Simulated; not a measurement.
Species: Dy+. Configuration: [Kr] 4d10 4f10 5s1 5p6 6s1 5f1 (not the ground configuration). Calculated with a radial shooting solver on a logarithmic mesh with Libxc functionals: Dirac Kohn-Sham, PBE, spin-unpolarised, spherical densities, finite nucleus; open shells fill j = l - 1/2 first; Fermi nuclear charge, rms radius 5.2218 fm.

Normalised radial functions P(r) = r R(r) (large component), r in bohr:

```
   r/bohr * 4f5/2, o 4f7/2, + 5f7/2 (the largest magnitude, 1.1, reaches the edge; | marks zero, & curves that meet)
 0.002872                             &
 0.003371                             &
 0.003988                             &
 0.004717                             &
  0.00558                             &
 0.006548                             &
 0.007746                             &
 0.009163                             &
  0.01075                             &
  0.01272                             &
  0.01505                             &
   0.0178                             &
  0.02089                             &
  0.02471                             &
  0.02923                             &
   0.0343                             &
  0.04058                             &
    0.048                             &
  0.05678                             &
  0.06663                             +&
  0.07882                             +&
  0.09324                             + &
   0.1094                             +  &
   0.1294                             +   &
   0.1531                             +     &
   0.1811                             |+       &
   0.2126                             |+          &
   0.2514                             |+             o*
   0.2974                             |+                 &
    0.349                             |+                    o*
   0.4129                             |+                       &
   0.4884                             | +                        &
   0.5778                             | +                        &
    0.678                             |+                        &
   0.8021                             |+                     &
   0.9488                             |+                  &
    1.113                             +                &
    1.317                             +             &
    1.558                            +|         *o
    1.843                            +|      *o
    2.163                           + |    &
    2.559                          +  |  &
    3.027                         +   | &
    3.552                        +    |&
    4.201                       +     |&
     4.97                     +       &
    5.879                    +        &
    6.899                    +        &
    8.161                    +        &
    9.655                     +       &
    11.33                       +     &
     13.4                         +   &
    15.85                           + &
    18.75                            +&
    22.01                             &
    26.03                             &
```

4f5/2: eigenvalue -19.944 eV, 0 radial nodes, <r> = 0.833 bohr, 90 % of the charge inside 1.44 bohr. 4f7/2: eigenvalue -19.047 eV, 0 radial nodes, <r> = 0.848 bohr, 90 % of the charge inside 1.47 bohr. 5f7/2 (empty): eigenvalue -2.515 eV, 1 radial node at r = 1.32 bohr, <r> = 8.06 bohr, 90 % of the charge inside 11.8 bohr.

Time and hardware: the calculation behind this took 0.29 s of wall time on one thread (processor not recorded).
